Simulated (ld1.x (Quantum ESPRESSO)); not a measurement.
## Logarithmic derivatives: gallium (Ga), ultrasoft

```json
{"Element": "Ga", "Generator": "ld1.x (Quantum ESPRESSO) 7.5", "Type": "ultrasoft", "Functional": "PBE", "Relativity": "scalar-relativistic", "Frozen core": "[Ar] 3d10", "Valence charge": "3", "Reference configuration": "4s1.5 4p1.5", "Partial waves": "4s (bound): rcut 1.65, rcutus 2.10 bohr; 4s channel at 2.25 Ry: rcut 1.65, rcutus 2.10 bohr; 4p (bound): rcut 2.05, rcutus 2.15 bohr; 4p channel at -0.11 Ry: rcut 2.05, rcutus 2.15 bohr", "Local potential": "all-electron potential smoothed inside 1.85 bohr (lloc = -1)", "Core correction": "none", "Augmentation charge": "built from norm-conserving waves at rcut, not smoothed further"}
```

The phase is arctan(r·u′/u) with u = r·R(r), unwrapped; energies in Ry, scanned from -3 to 5 Ry. A pole is an energy at which the radial function vanishes at the test radius. The pseudo phase is shifted by a multiple of π to meet the all-electron one at the reference energy, and phase errors are pseudo minus all-electron; the curves can meet again beyond the range given. Levels narrower than the energy grid can be missing from the lists of poles.

| channel | radius (bohr) | reference energy (Ry) | poles, all-electron | poles, pseudo | unbroken range about the reference energy with phases within 0.05 rad | phase error 1 Ry above the reference energy (rad) |
| --- | --- | --- | --- | --- | --- | --- |
| s | 2.36 | -0.70 | 1.00 | 1.00 | the whole range | -0.000 |
| p | 2.36 | -0.22 | 2.24 | 2.25 | the whole range | -0.000 |

Phases in the p channel:

```
E (Ry)  all-electron  pseudo
 -3.00         1.292   1.291
 -2.52         1.258   1.258
 -2.04         1.210   1.210
 -1.56         1.135   1.135
 -1.08         1.001   1.001
 -0.60         0.705   0.704
 -0.12        -0.055  -0.055
  0.36        -0.913  -0.913
  0.84        -1.268  -1.268
  1.32        -1.425  -1.425
  1.80        -1.514  -1.514
  2.28        -1.575  -1.575
  2.76        -1.623  -1.623
  3.24        -1.667  -1.666
  3.72        -1.712  -1.710
  4.20        -1.764  -1.760
  4.68        -1.833  -1.827
```

Time and hardware: the calculation behind this took 4.2 s (wall time) on one thread (processor not recorded).
